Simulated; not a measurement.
Ac LII, configuration [Kr] 4d2.

Calculated with a radial shooting solver on a logarithmic mesh with Libxc functionals: scalar-relativistic Kohn-Sham, PBE, spin-polarised, spherical densities, finite nucleus; open shells are filled with parallel spins first (spin-orbit coupling, left out, can overturn this in heavy ions); Fermi nuclear charge, rms radius 5.6697 fm.

Energy parts (hartree):
| part | energy |
|---|---|
| total | -23786.8874 |
| kinetic | 27877.0724 |
| electron-nucleus | -55953.2667 |
| Hartree | 4625.8294 |
| exchange-correlation | -336.5224 |

Orbitals (lengths in bohr, moments of r in powers of bohr):
| orbital | occ. | eigenvalue (hartree) | <r> |
|---|---|---|---|
| 1s up | 1 | -4029.891 | 0.01433 |
| 1s down | 1 | -4029.889 | 0.01433 |
| 2s up | 1 | -823.8856 | 0.06017 |
| 2s down | 1 | -823.7741 | 0.06017 |
| 2p up | 3 | -707.9982 | 0.05557 |
| 2p down | 3 | -707.9037 | 0.05557 |
| 3s up | 1 | -275.5260 | 0.1535 |
| 3s down | 1 | -275.4691 | 0.1535 |
| 3p up | 3 | -242.8219 | 0.1563 |
| 3p down | 3 | -242.7577 | 0.1562 |
| 3d up | 5 | -213.8467 | 0.1414 |
| 3d down | 5 | -213.7511 | 0.1414 |
| 4s up | 1 | -128.3182 | 0.3087 |
| 4s down | 1 | -128.0187 | 0.3087 |
| 4p up | 3 | -116.2735 | 0.3218 |
| 4p down | 3 | -115.9792 | 0.3219 |
| 4d up | 2 | -104.7717 | 0.3190 |
| 4d down | 0 | -104.4776 | 0.3192 |
| 4f up | 0 | -94.43382 | 0.2927 |
| 4f down | 0 | -94.19155 | 0.2925 |
| 5s up | 0 | -73.75646 | 0.5266 |
| 5s down | 0 | -73.62342 | 0.5271 |
| 5p up | 0 | -68.24874 | 0.5503 |
| 5p down | 0 | -68.12294 | 0.5508 |

The highest occupied level is 4d up at -2851.0 eV. The spin density at the nucleus is -60.22 e/bohr^3 (1s -5.39, 2s -53.77, 3s -6.52, 4s 5.46). The electron density at the nucleus is 5.313e+06 e/bohr^3 (large components only). For comparison, the ionisation energy in NIST's Atomic Spectra Database is 2908 eV (theoretical). In exact Kohn-Sham theory the highest level is minus the ionisation energy, but local and semilocal functionals leave it too shallow, through self-interaction and a potential that decays too fast; potentials with the right tail come closer. The density falls to 0.001 e/bohr^3 at r = 0.86 bohr.

The run behind this took 0.21 s (wall time) on one thread (processor not recorded).
